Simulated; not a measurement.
Tm III, 67 electrons, occupied as [Xe] 4f13. All-electron calculation, scalar-relativistic Kohn-Sham, PBE, spin-polarised, spherical densities, point nucleus; open shells are filled with parallel spins first (spin-orbit coupling, left out, can overturn this in heavy ions). Program: a radial shooting solver on a logarithmic mesh with Libxc functionals.

Local quantities along the radius. ELF = 1/(1 + alpha^2) is the electron localisation function; alpha = (tau - tau_W)/tau_unif compares the Pauli kinetic energy density with that of the uniform gas (summed over spins); 4 pi r^2 rho is in e/bohr; -r V(r) is the screened charge that the Kohn-Sham potential of spin up presents (atomic units); r v_xc is r times the local exchange-correlation potential of spin up (hartree bohr). tau is taken from the large components.

r (bohr),ELF,alpha,4 pi r^2 rho,-r V(r),r v_xc
0.0009656,0.999,0.02347,5.372,68.66,-0.1243
0.001106,0.999,0.02388,6.663,68.60,-0.1308
0.001278,0.999,0.02448,8.343,68.53,-0.1391
0.001464,0.999,0.02523,10.28,68.44,-0.1485
0.001691,0.999,0.02627,12.78,68.35,-0.1601
0.001937,0.999,0.02752,15.61,68.25,-0.1727
0.002219,0.999,0.02911,18.99,68.13,-0.1870
0.002563,0.999,0.03123,23.21,67.98,-0.2039
0.002936,0.999,0.03379,27.87,67.83,-0.2216
0.003391,0.999,0.03724,33.55,67.64,-0.2423
0.003885,0.998,0.04143,39.61,67.43,-0.2636
0.004486,0.998,0.04722,46.73,67.19,-0.2878
0.00514,0.997,0.05442,53.98,66.92,-0.3121
0.005889,0.996,0.06401,61.56,66.62,-0.3375
0.006801,0.994,0.07789,69.62,66.25,-0.3652
0.007791,0.991,0.09618,76.87,65.86,-0.3916
0.008998,0.985,0.1239,83.66,65.40,-0.4191
0.01031,0.974,0.1621,88.72,64.90,-0.4439
0.01191,0.953,0.2226,92.14,64.31,-0.4679
0.01364,0.913,0.3092,93.25,63.69,-0.4877
0.01563,0.839,0.4389,92.30,62.99,-0.5042
0.01805,0.709,0.6409,89.50,62.17,-0.5181
0.02068,0.554,0.8978,86.10,61.30,-0.5283
0.02388,0.411,1.198,83.17,60.28,-0.5376
0.02736,0.338,1.399,82.62,59.22,-0.5494
0.0316,0.339,1.397,85.78,57.98,-0.5779
0.0362,0.409,1.201,92.77,56.72,-0.6297
0.04147,0.529,0.9442,102.8,55.35,-0.6995
0.0479,0.654,0.7275,114.1,53.76,-0.7754
0.05487,0.727,0.6133,122.2,52.13,-0.8362
0.06337,0.741,0.5917,124.6,50.25,-0.8811
0.0726,0.687,0.6752,119.8,48.35,-0.9017
0.08385,0.553,0.8989,109.5,46.19,-0.9021
0.09607,0.408,1.205,99.52,44.03,-0.8931
0.1101,0.341,1.389,94.65,41.76,-0.9016
0.1271,0.401,1.222,97.81,39.28,-0.9742
0.1456,0.548,0.9077,105.9,36.87,-1.084
0.1682,0.687,0.6746,111.9,34.25,-1.183
0.1927,0.734,0.6025,107.9,31.71,-1.227
0.2225,0.669,0.7041,91.83,28.98,-1.206
0.2549,0.469,1.064,71.76,26.39,-1.133
0.2921,0.273,1.631,56.62,23.79,-1.050
0.3373,0.275,1.625,52.32,21.11,-1.080
0.3865,0.465,1.073,57.01,18.69,-1.238
0.4463,0.659,0.7190,62.40,16.17,-1.370
0.5113,0.715,0.6320,60.92,13.90,-1.431
0.5905,0.671,0.7008,51.44,11.71,-1.411
0.6766,0.553,0.8994,39.17,9.902,-1.334
0.7751,0.412,1.194,28.28,8.342,-1.239
0.8952,0.337,1.403,20.54,6.962,-1.166
1.026,0.372,1.300,16.25,5.905,-1.149
1.184,0.479,1.043,13.15,5.003,-1.153
1.357,0.563,0.8804,10.40,4.319,-1.133
1.567,0.578,0.8541,7.409,3.746,-1.067
1.795,0.512,0.9769,4.804,3.326,-0.9601
2.057,0.372,1.299,2.756,2.999,-0.8200
2.376,0.192,2.050,1.331,2.748,-0.6731
2.722,0.070,3.636,0.5850,2.607,-0.5768
3.143,0.016,7.727,0.2121,2.514,-0.5043
3.601,0.003,17.83,0.07094,2.422,-0.4186
4.159,0.000,47.38,0.01936,2.310,-0.3089
4.765,0.000,123.5,0.005038,2.213,-0.2131

On this mesh the ELF has minima near r = 0.027, 0.11, 0.29, 0.90 bohr, which separate the shells, and maxima near 0.063 (0.74), 0.19 (0.73), 0.51 (0.71), 1.6 (0.58).

The calculation behind this took 0.44 s of wall time on one thread (processor not recorded).
